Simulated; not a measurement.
Species: Lr I. Configuration: [Rn] 5f14 7s2 7p1.

Calculated with a radial shooting solver on a logarithmic mesh with Libxc functionals: scalar-relativistic Kohn-Sham, PBE, spin-unpolarised, spherical densities, point nucleus.

Energy parts (hartree):
total: -37549.2144
kinetic: 47051.5442
electron-nucleus: -97729.9947
Hartree: 13711.9134
exchange-correlation: -582.6773

Orbitals (lengths in bohr, moments of r in powers of bohr; <r^-3> diverges for s and p1/2):
| orbital | occ. | eigenvalue (hartree) | <r> | <r^-3> | <r^2> |
|---|---|---|---|---|---|
| 1s | 2 | -5672.389 | 0.01138 | - | 0.0001855 |
| 2s | 2 | -1109.924 | 0.04776 | - | 0.002731 |
| 2p | 6 | -875.7101 | 0.04634 | 78270 | 0.002641 |
| 3s | 2 | -289.9474 | 0.1238 | - | 0.01760 |
| 3p | 6 | -226.6476 | 0.1312 | 19870 | 0.02000 |
| 3d | 10 | -181.8813 | 0.1202 | 1955 | 0.01686 |
| 4s | 2 | -78.59015 | 0.2653 | - | 0.07943 |
| 4p | 6 | -58.06141 | 0.2917 | 5542 | 0.09657 |
| 4d | 10 | -40.99720 | 0.3012 | 507.6 | 0.1042 |
| 4f | 14 | -24.07781 | 0.2897 | 117.9 | 0.09723 |
| 5s | 2 | -18.45856 | 0.5343 | - | 0.3191 |
| 5p | 6 | -11.82908 | 0.6104 | 1466 | 0.4182 |
| 5d | 10 | -5.90201 | 0.7020 | 113.7 | 0.5596 |
| 5f | 14 | -0.52644 | 0.9899 | 14.73 | 1.196 |
| 6s | 2 | -2.70817 | 1.170 | - | 1.529 |
| 6p | 6 | -1.18884 | 1.503 | 218.1 | 2.549 |
| 6d | 0 | -0.10849 | 2.888 | 5.163 | 10.22 |
| 7s | 2 | -0.24160 | 3.327 | - | 12.54 |
| 7p | 1 | -0.06971 | 5.221 | 12.40 | 31.40 |

The highest occupied level is 7p at -1.897 eV. The configuration is held as typed, so some empty levels lie below it. Summed over all electrons, <r^2> = 103.8 bohr^2, which gives a Langevin (diamagnetic) susceptibility term of -82.2 x 10^-6 cm^3/mol.

Timing: the run behind this took 0.24 s on one thread (processor not recorded).
